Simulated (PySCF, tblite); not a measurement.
C2H3AsFGa.
Structure used (GFN2-xTB), in Å, numbered top down from 1:
```xyz
8
C2H3AsFGa angstrom
C      2.7427   -0.6854    0.1083
C      1.6357   -0.2072    0.0496
Ga    -0.2027    0.5386   -0.0608
F     -0.2119    2.1384    0.7299
As    -2.3410   -0.1819   -0.9661
H      3.7153   -1.0922    0.1643
H     -2.3647   -1.2682    0.0856
H     -2.9644    0.7673    0.0202
```

Jobs on this species (8 atoms, 88 electrons) with PySCF (density fitting) and tblite. Hardware of each: Arm Neoverse N1, one thread, on a shared host. Other jobs ran on the host; a repeat could differ by tens of per cent or more.

Question: Rank these jobs by wall time, shortest first.
A. wB97X-D/def2-SVPD; 8 singlets by full TDDFT, 3 Tamm–Dancoff triplets, polarisability, density and orbital grids written; 163 basis functions
C. PBE0/pcSseg-1; shieldings, charges and field gradients; 148 basis functions

Answer: C (27 s), A (49 s).

All jobs:

```json
{"level and settings": "PBE0/pcSseg-1", "work": "shieldings, charges and field gradients", "basis functions": "148", "SCF cycles": "13", "wall time": "27 s"}
{"level and settings": "delta-SCF UKS SCAN, pcX-2 on the ionised atom, pcseg-1 elsewhere, spin-free X2C", "work": "ΔSCF core ionisation, 3 holes", "basis functions": "142", "SCF cycles": "61", "wall time": "34 s"}
{"level and settings": "wB97X-D/def2-SVPD", "work": "8 singlets by full TDDFT, 3 Tamm–Dancoff triplets, polarisability, density and orbital grids written", "basis functions": "163", "SCF cycles": "13", "wall time": "49 s"}
{"level and settings": "B3LYP/pcJ-1", "work": "spin–spin couplings from 6 perturbed nuclei", "basis functions": "193", "SCF cycles": "13", "wall time": "78 s"}
```
